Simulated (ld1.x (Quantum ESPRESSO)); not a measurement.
Transferability test, TM potential for americium (Am)

ld1.x (Quantum ESPRESSO) 7.5 input, shortened:

```
&input
   title='Am', zed=95., rel=1, dft='PBE', iswitch=3,
   config='[Rn] 5f7 6d0 7s0 7p0'
 /
 &inputp
   pseudotype=2, tm=.true., lloc=1,
   nlcc=.false.
 /
4
6S  1  0   2.00   0.00  1.70  1.70  0.0
6D  3  2   0.00   0.00  4.15  4.15  0.0
5F  4  3   7.00   0.00  1.55  1.55  0.0
6P  2  1   6.00   0.00  1.75  1.75  0.0
 &test
   configts(1)='5f7 6s2 6p6 6d0 7s0 7p0'
 /
```

Energies are relative to the spin-unpolarised reference configuration 5f7 6s2 6p6 6d0 7s0 7p0; without spin polarisation the order of configurations can differ from experiment.

**Question.** Give the all-electron excitation energy and the error of the potential for: 5f7 6s2 6p6 6d0 7s2 7p0; 5f7 6s2 6p6 6d0 7s1 7p0; 5f6 6s2 6p6 6d0 7s0 7p0; 5f7 6s2 6p6 6d0 7s1.5 7p0; 5f5 6s2 6p6 6d0 7s0 7p0; 5f7 6s2 6p6 6d1 7s1 7p0; 5f7 6s2 6p6 6d0.5 7s1.5 7p0.

**Answer.**

| valence configuration | charge | ΔE all-electron (eV) | error AE − PS (meV) |
| --- | --- | --- | --- |
| 5f7 6s2 6p6 6d0 7s2 7p0 | 0 | -18.267 | +214 |
| 5f7 6s2 6p6 6d0 7s1 7p0 | +1 | -11.876 | +143 |
| 5f6 6s2 6p6 6d0 7s0 7p0 | +3 | 22.692 | +16 |
| 5f7 6s2 6p6 6d0 7s1.5 7p0 | +0.5 | -15.716 | +186 |
| 5f5 6s2 6p6 6d0 7s0 7p0 | +4 | 59.723 | -24 |
| 5f7 6s2 6p6 6d1 7s1 7p0 | 0 | -15.548 | +112 |
| 5f7 6s2 6p6 6d0.5 7s1.5 7p0 | 0 | -16.912 | +162 |

Timing: the calculation behind this took 2.2 s of wall time on one thread (processor not recorded).
